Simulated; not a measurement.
Reactions of AlH5O3Si, SMILES `O[SiH2][Al]([OH])[OH]`.

Isolated molecules relaxed with PBE0-D4/def2-TZVP; ΔE leaves out vibrations. CCSD(T)/CBS is the MP2 limit (def2-TZVPP, def2-QZVPP) plus CCSD(T) − MP2 in def2-TZVPP, frozen cores. This one scheme is used for every species. For Ge outer-core shells are correlated without core-valence functions, which leaves a few kJ/mol of doubt a bond. Scalar relativity is left out up to krypton. One conformer a species, not always the lowest.

(1) Order these by ΔE at CCSD(T)/CBS, lowest first. (An estimate is asked.)
A. `O[SiH2][Al]([OH])[OH]` + HCl → `[OH][Al]([OH])[Cl]` + silanol
B. `O[SiH2][Al]([OH])[OH]` + CH₃OH → `C[O][Al]([OH])[OH]` + silanol
C. `O[SiH2][Al]([OH])[OH]` + `C[SiH](O)Cl` → `O[SiH2]C[SiH](O)Cl` + `[OH][AlH][OH]`
D. `O[SiH2][Al]([OH])[OH]` + ethylene → `C=[CH][Al]([OH])[OH]` + silanol
E. `O[SiH2][Al]([OH])[OH]` + `[NH2][ZnH]` → `O[SiH2][NH][ZnH]` + `[OH][AlH][OH]`
F. `O[SiH2][Al]([OH])[OH]` + `C[NH][GeH3]` → `C[N]([GeH3])[SiH2]O` + `[OH][AlH][OH]`

Largest T1 diagnostic: 0.016, for `[NH2][ZnH]`.

Results:

(1) A (-164.1 kJ/mol), B (-133.7 kJ/mol), E (-97.2 kJ/mol), F (-85.1 kJ/mol), C (-31.7 kJ/mol), D (-11.4 kJ/mol).

Wall times of runs on species here: PBE0-D4/def2-TZVP vibrational analysis (10 runs), 1.5 s to 2.8 min each. They ran on 2 to 4 threads of various AMD EPYC, Arm Neoverse and Intel Xeon processors (where recorded). Some shared hosts; development build.
